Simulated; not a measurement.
Ideal-gas functions of ClFGe2H4O (`[OH][Ge]([F])([Cl])[GeH3]`) at 500 K and 1 bar, from a frequency run at PBE0-D4/def2-TZVP.

Molar mass 219.7 g/mol, point group C1 (symmetry number 1), electronic degeneracy 1, moments of inertia 215.098, 507.46, 574.057 u Å². Harmonic wavenumbers (cm⁻¹, unscaled): 63, 80, 104, 153, 191, 201, 259, 297, 426, 482, 484, 694, 736, 781, 872, 874, 917, 2178, 2194, 2195, 3873.

Use S(trans) = R[1.5 ln M + 2.5 ln T − 1.1517]; rotational temperatures θ = 24.2544 K / I; S(rot) = R[ln(√π/σ · √(T³/θAθBθC)) + 1.5]; for each mode x = 1.438777 ν̃/T, S = R[x/(eˣ − 1) − ln(1 − e⁻ˣ)] and H = RT x/(eˣ − 1); 1 cm⁻¹ = 0.0119627 kJ/mol; R = 8.31446 J/(mol·K).

Task: By hand: the entropy, in J/(mol·K).

Result: Translation 186.9. Rotation: θ = 0.1128, 0.0478, 0.0423 K, giving 129.6. Vibration, mode by mode: 22.52, 20.54, 18.38, 15.20, 13.39, 12.98, 10.95, 9.87, 7.12, 6.23, 6.20, 3.82, 3.47, 3.14, 2.55, 2.54, 2.30, 0.11, 0.11, 0.11, 0.00, in all 161.6. Electronic 0.0. Sum 478.1 J/(mol·K).

Task: By hand: H − E and G − E in kJ/mol, counted from the electronic energy.

Result: Zero-point energy ½ × 18054 × 0.0119627 = 108.0; thermal vibration 38.4; translation, rotation and pV give 4 RT = 16.6. H − E = 163.0 kJ/mol, and G − E = 163.0 − 500 × 478.1/1000 = -76.1 kJ/mol.

Vibration gives 34 % of the entropy, 61.4 J/(mol·K) of it from the modes under 150 cm⁻¹: soft modes count most, and the harmonic formula is weakest for them. The sum counts one conformer and one mirror image; others add a mixing term.

Wall times of runs on this molecule (9 atoms): PBE0-D4/def2-TZVP relaxation, 31 s; PBE0-D4/def2-TZVP vibrational analysis, 80 s. They ran on one NVIDIA H100 GPU, with 2 threads of AMD EPYC 7R13. The hosts and some GPUs were shared, so the times are rough. The program was a development build.
